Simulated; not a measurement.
Hs7+, 101 electrons, occupied as [Rn] 5f14 7d1 (not the ground configuration). Method: Dirac Kohn-Sham, BLYP, spin-unpolarised, spherical densities, finite nucleus; open shells are shared between the two j in proportion to 2j + 1; Fermi nuclear charge, rms radius 5.97 fm (estimated from 0.836 A^(1/3) + 0.57 fm); computed with a radial shooting solver on a logarithmic mesh with Libxc functionals.

Normalised radial functions P(r) = r R(r) (large component), r in bohr:

```
   r/bohr * 5f5/2 (the largest magnitude, 1.17, reaches the edge; | marks zero)
 0.001199                             *
 0.001922                             *
 0.003081                             *
  0.00494                             *
 0.007983                             *
   0.0128                             *
  0.02052                             *
   0.0329                             |*
  0.05274                             | *
  0.08455                             |      *
   0.1356                             |             *
   0.2173                             |             *
   0.3484                        *    |
   0.5585  *                          |
   0.9027     *                       |
    1.447                    *        |
     2.32                            *|
    3.719                             *
    5.963                             *
     9.56                             *
```

5f5/2: eigenvalue -139.26 eV, 1 radial node at r = 0.318 bohr, <r> = 0.782 bohr, 90 % of the charge inside 1.19 bohr.

Time and hardware: the run behind this took 0.24 s of wall time on one thread of Intel Xeon Platinum 8375C. The host was shared with other jobs, which can slow a run.
